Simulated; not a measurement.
`FC([SiH3])[TeH]` + `NBO` → `NB(O)[TeH]` + `FC[SiH3]`  (formal exchange of groups at a Te–C bond)

Isolated molecules relaxed with PBE0-D4/def2-TZVP; ΔE leaves out vibrations. CCSD(T)/CBS adds triple-zeta CCSD(T) − MP2 to the extrapolated MP2 energy (def2 sets, frozen cores). This one scheme is used for every species. DFT in def2-TZVPP. HSE06 is defined as in plane-wave codes. def2 core potentials past Kr. For Te outer-core shells are correlated without core-valence functions, which leaves a few kJ/mol of doubt a bond. One conformer a species, not always the lowest.

```csv
level,ΔE (kJ/mol),difference from CCSD(T)/CBS
PBE-D4,-56.0,3.2
B97M-V,-61.4,-2.2
PBE0-D4,-63.5,-4.3
r2SCANh-D4,-62.8,-3.6
r2SCAN0-D4,-66.0,-6.8
B2PLYP,-60.7,-1.5
PBE0,-64.7,-5.5
r2SCANh,-63.1,-3.9
HSE06,-64.5,-5.3
HF/def2-SVP,-88.0,-28.8
MP2/def2-SVP,-74.1,-14.9
CCSD/def2-SVP,-75.1,-15.9
MP2/def2-TZVPP,-62.8,-3.6
HF/def2-QZVPP,-74.2,-15.0
SCS-MP2/def2-QZVPP,-60.1,-0.9
MP2/CBS(def2),-60.6,-1.4
CCSD(T)/CBS,-59.2,0
```

Largest T1 diagnostic among the species: 0.012.

In def2-TZVPP, CCSD(T) changes the Hartree–Fock value by +13.7 kJ/mol (the triples alone add +2.9 kJ/mol) and MP2 changes it by +12.3 kJ/mol. Leaving LDA and LC-ωPBE aside and taking each functional with its dispersion term where it has one, the values, not all of them listed here, spread over 15.5 kJ/mol, from PBE-QIDH to BLYP-D4. From PBE to PBE0 (25 % exact exchange), in def2-TZVPP and without D4, ΔE moves by −7.3 kJ/mol.

CCSD(T)/CBS has its own doubt, a few kJ/mol and more with outer-core shells, so smaller differences from it don't rank the levels.

Wall times of runs on species here (7 to 9 atoms): BLYP-D4/def2-TZVPP single point (4 runs), 1.4 to 2.4 s each; r2SCANh-D4/def2-TZVPP single point (4 runs), 2.7 to 4.3 s each; B97M-V/def2-TZVPP single point (4 runs), 3.8 to 7.5 s each; PBE0-D4/def2-TZVP vibrational analysis (4 runs), 55 s to 2.8 min each. They ran on 2 to 4 threads of various AMD EPYC and Arm Neoverse processors (where recorded). Some hosts were shared, so the times are rough. The program was a development build.
